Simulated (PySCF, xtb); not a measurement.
B(F)(OH)2(NH3) (BFH5NO2), SMILES N.OB(O)F (of its parts, which are bonded in the computed structure), neutral, multiplicity 1.

The structure is a stationary point at B3LYP-D3(BJ)/def2-SVP. The structure was generated by enumeration; whether it is a known compound was not checked. One conformer was computed; it need not be the lowest.

The numbers are results of C-PCM-B3LYP/def2-SVP (PySCF), not measurements.

The values are the electrostatic part of the solvation free energy, E(continuum) − E(gas) at the gas-phase geometry, in a cavity of scaled van der Waals radii (PySCF's table); cavitation and dispersion terms are not included. In vacuum the orbital gap is 7.81 eV. The dipole moment in vacuum is 4.04 D.

```csv
solvent,ε,ΔG(elec) (kcal/mol),dipole (D),gap (eV)
water,78.36,-15.5,4.68,8.94
chlorobenzene,5.70,-12.7,4.57,8.76
toluene,2.37,___,___,___
```

### Question
What belongs in the gaps? (An estimate is asked for; the answer gives what the named calculation found.)

### Answer

- toluene, ΔG(elec) (kcal/mol): -8.7
- toluene, dipole (D): 4.40
- toluene, gap (eV): 8.49

For comparison, GFN2-xTB/ALPB(water) (xtb, at the GFN2-xTB geometry, all terms of that model) gives -17.3 kcal/mol.
